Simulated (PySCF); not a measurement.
## SMILES [C-]#[N+]c1ccc(SC)n1C, C$_{7}$H$_{8}$N$_{2}$S

Geometry:
```json
{"atom": "C1", "x (Å)": "-4.203", "y (Å)": "-1.107", "z (Å)": "0.296"}
{"atom": "N2", "x (Å)": "-3.027", "y (Å)": "-1.183", "z (Å)": "0.255"}
{"atom": "C3", "x (Å)": "-1.675", "y (Å)": "-1.276", "z (Å)": "0.209"}
{"atom": "C4", "x (Å)": "-0.838", "y (Å)": "-2.312", "z (Å)": "0.578"}
{"atom": "C5", "x (Å)": "0.485", "y (Å)": "-1.882", "z (Å)": "0.322"}
{"atom": "C6", "x (Å)": "0.406", "y (Å)": "-0.596", "z (Å)": "-0.195"}
{"atom": "S7", "x (Å)": "1.630", "y (Å)": "0.535", "z (Å)": "-0.729"}
{"atom": "C8", "x (Å)": "3.104", "y (Å)": "-0.445", "z (Å)": "-0.416"}
{"atom": "N9", "x (Å)": "-0.909", "y (Å)": "-0.228", "z (Å)": "-0.263"}
{"atom": "C10", "x (Å)": "-1.398", "y (Å)": "1.038", "z (Å)": "-0.747"}
{"atom": "H11", "x (Å)": "-1.160", "y (Å)": "-3.267", "z (Å)": "0.985"}
{"atom": "H12", "x (Å)": "1.394", "y (Å)": "-2.451", "z (Å)": "0.496"}
{"atom": "H13", "x (Å)": "3.100", "y (Å)": "-1.367", "z (Å)": "-1.015"}
{"atom": "H14", "x (Å)": "3.198", "y (Å)": "-0.688", "z (Å)": "0.652"}
{"atom": "H15", "x (Å)": "3.955", "y (Å)": "0.179", "z (Å)": "-0.721"}
{"atom": "H16", "x (Å)": "-2.492", "y (Å)": "1.048", "z (Å)": "-0.678"}
{"atom": "H17", "x (Å)": "-0.995", "y (Å)": "1.865", "z (Å)": "-0.142"}
{"atom": "H18", "x (Å)": "-1.105", "y (Å)": "1.191", "z (Å)": "-1.797"}
```

Theory: quadratic response CAM-B3LYP/aug-cc-pVDZ first hyperpolarisability, Taylor convention, gas phase (PySCF). Geometry: PBE0-D3(BJ)/def2-SVP.

(1) What is the first hyperpolarisability, and how does it disperse?

(2) Which lowest excitations, dipole and polarisabilities go with it?

Results:

(1) In 10⁻³⁰ esu, Taylor convention; the vector part is βᵢ = ⅓ Σⱼ (βᵢⱼⱼ + βⱼᵢⱼ + βⱼⱼᵢ); β∥ is 3/5 of the vector part along the dipole, the dipole points from − to +:
| process | λ (nm) | β vector norm | β∥ | β HRS | depolarisation ratio |
| --- | --- | --- | --- | --- | --- |
| static β(0;0,0) | ∞ | 7.82 | 4.66 | 3.45 | 4.14 |
| second harmonic β(−2ω;ω,ω) | 1907 | 8.64 | 5.15 | 3.81 | 4.18 |
| Pockels β(−ω;ω,0) | 1907 | 8.08 | 4.82 | – | – |
| second harmonic β(−2ω;ω,ω) | 1064 | 11.06 | 6.60 | 4.85 | 4.26 |
| Pockels β(−ω;ω,0) | 1064 | 8.71 | 5.19 | – | – |

(2) S1 4.79 eV (f = 0.001); S2 4.91 eV (f = 0.458); S3 5.10 eV (f = 0.004); dipole 4.45 D; isotropic α 123.9 au static, 124.5 au at 1907 nm, 125.8 au at 1064 nm, 126.3 au at 953.5 nm, 132.6 au at 532 nm.

The PySCF run behind this (18 atoms in its input) took 80 s of wall time on one thread of Intel Xeon 6975P-C, with a peak memory of 1.4 GiB. The host was shared, so the time is rough.
